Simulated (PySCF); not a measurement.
Isomers of C5H12Si, from PySCF, PBE0-D3(BJ)/def2-SVP geometry optimisation, gas phase. One conformer each, no zero-point energy, no frequencies.

Question: Which isomer lies lowest at this level?
A. `[CH3:1][SiH:2]1[CH2:3][CH2:4][CH2:5][CH2:6]1` with C1–Si2–C3–C4 107°, Si2–C3–C4–C5 35°, C3–C4–C5–C6 -50°, C4–C5–C6–Si2 38°: A = 4576, B = 2206, C = 1793 MHz, dipole 0.54 D
B. `[CH2:1]=[CH:2][SiH2:3][CH2:4][CH2:5][CH3:6]` with C1–C2–Si3–C4 123°, C2–Si3–C4–C5 179°, Si3–C4–C5–C6 180°: A = 9525, B = 992.1, C = 953.5 MHz, dipole 0.74 D
C. `[SiH3:1][CH2:2][CH:3]1[CH2:4][CH2:5][CH2:6]1` with Si1–C2–C3–C4 -173°, C2–C3–C4–C5 143°, C3–C4–C5–C6 -19°, C4–C5–C6–C3 19°, C2–C3–C6–C5 -143°: A = 7232, B = 1411, C = 1266 MHz, dipole 0.83 D
D. `[CH3:1][CH2:2][C@@H:3]1[CH2:4][CH2:5][SiH2:6]1` with C1–C2–C3–C4 -63°, C2–C3–C4–C5 -150°, C3–C4–C5–Si6 24°, C4–C5–Si6–C3 -19°, C2–C3–Si6–C5 140°: A = 5548, B = 1760, C = 1445 MHz, dipole 0.47 D
E. `[CH3:1][C@H:2]1[CH2:3][CH2:4][SiH2:5][CH2:6]1` with C1–C2–C3–C4 176°, C2–C3–C4–Si5 -37°, C3–C4–Si5–C6 13°, C4–Si5–C6–C2 14°: A = 4967, B = 2157, C = 1640 MHz, dipole 0.73 D

Answer: A. That is `C[SiH]1CCCC1`, 7.2 kcal/mol below the next.

```tsv
SMILES	mapped SMILES	E (Eh)	relative (kcal/mol)	relative (kJ/mol)	dipole (D)
C[SiH]1CCCC1	[CH3:1][SiH:2]1[CH2:3][CH2:4][CH2:5][CH2:6]1	-486.68782	0.0	0.0	0.54
C[C@H]1CC[SiH2]C1	[CH3:1][C@H:2]1[CH2:3][CH2:4][SiH2:5][CH2:6]1	-486.67641	7.2	30.0	0.73
CC[C@@H]1CC[SiH2]1	[CH3:1][CH2:2][C@@H:3]1[CH2:4][CH2:5][SiH2:6]1	-486.64578	26.4	110.4	0.47
C=C[SiH2]CCC	[CH2:1]=[CH:2][SiH2:3][CH2:4][CH2:5][CH3:6]	-486.63844	31.0	129.6	0.74
[SiH3]CC1CCC1	[SiH3:1][CH2:2][CH:3]1[CH2:4][CH2:5][CH2:6]1	-486.63494	33.2	138.9	0.83
```

As drawn, the highest has a four-membered ring, which the lowest lacks.

Cost: 5 timed runs behind this (PBE0-D3(BJ)/def2-SVP geometry optimisation; inputs of 18 atoms) took 34 s to 2.4 min of wall time each (median 56 s), on one thread of Arm Neoverse N1 or Intel Xeon Platinum 8488C (where recorded). Some hosts were shared, so the times are rough.
